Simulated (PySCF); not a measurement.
Positional isomers: azulene fluoro+boryl. All species are isolated molecules in the gas phase. One relaxed conformer stands for each flexible species; it need not be the lowest. Strings in code marks are SMILES.

Calculation: PBE-D3(BJ)/def2-TZVP // B3LYP-D3(BJ)/def2-SVP in PySCF. All candidates: neutral, multiplicity 1. Excitations are Tamm–Dancoff values on a coarser integration grid. The basis has no diffuse functions, so Rydberg states are missing or too high.

| Item | Result |
|---|---|
| T1 excitation (TDA) | 1.81 eV |
| HOMO | -5.01 eV |
| S1 excitation (TDA) | 2.19 eV |

Problem. Identify which member has these values.
A) `Bc1ccc(F)cc2cccc1-2`
B) `Bc1ccc2c(F)ccccc1-2`
C) `Bc1cc(F)c2cccccc1-2`
D) `Bc1c(F)cccc2cccc1-2`

Solution. D, `Bc1c(F)cccc2cccc1-2`. The others give `Bc1cc(F)c2cccccc1-2`: 1.87 eV, -5.37 eV, 2.26 eV; `Bc1ccc(F)cc2cccc1-2`: 1.27 eV, -5.17 eV, 1.76 eV; `Bc1ccc2c(F)ccccc1-2`: 2.21 eV, -5.58 eV, 2.59 eV
